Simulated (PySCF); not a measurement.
Ions at one geometry of [Th(OH)2]2+

PySCF 2.14.0, RKS PBE0, Th Stuttgart RSC 1997 with ECP60, O def2-SVP, H def2-SVP; non-relativistic Hamiltonian with scalar-relativistic core potentials where named; density fitting; no spin-orbit coupling; singlets restricted, open shells unrestricted. The geometry is relaxed for charge +2, singlet, vacuum:

```xyz
5

Th    0.0000    0.0000   -0.5748
O     1.5868   -0.0340    0.5963
H     2.3258   -0.0500    1.2387
O    -1.5868    0.0340    0.5963
H    -2.3258    0.0500    1.2387
```

Energies count from the relaxed state; an electron taken off or put on is at rest in vacuum. Charges and spins are Mulliken's.

```tsv
state	energy (eV)	spin squared	charge on Th1 (e)	spin on Th1 (e)	dipole about the centre of mass (D)
charge +2, singlet, vacuum	0.00	0.00	2.21	0.00	0.75
charge +1, doublet, vacuum	-10.99	0.75	1.40	1.04	0.37
```

Problem. What does the state charge +3, doublet, vacuum give?

Solution. energy (eV) 23.16, spin squared 0.77, charge on Th1 (e) 2.66, spin on Th1 (e) -0.09, dipole about the centre of mass (D) 2.36.

With an electron taken off (doublet) the charges change, summed by element, by Th +0.44 e, O +0.42 e, H +0.13 e. The vertical ionisation energy is 23.16 eV, against −ε(HOMO) = 20.74 eV of the relaxed state. The level lies 2.4 eV too high, as is usual for semilocal functionals and global hybrids, which keep a self-interaction error.

With an electron put on (doublet) the charges change, summed by element, by Th -0.81 e, O -0.10 e, H -0.09 e. The vertical electron affinity is 10.99 eV, against −ε(LUMO) = 12.74 eV of the relaxed state.

Open shells may have lower solutions than those found.

No other spin state of this charge was computed.

Timing: 5 timed runs behind this (inputs of 5 atoms) needed 3.7 to 98 s of wall time each (median 19 s), on 2 threads of Arm Neoverse V1. The hosts were shared with other jobs, which can slow a run.
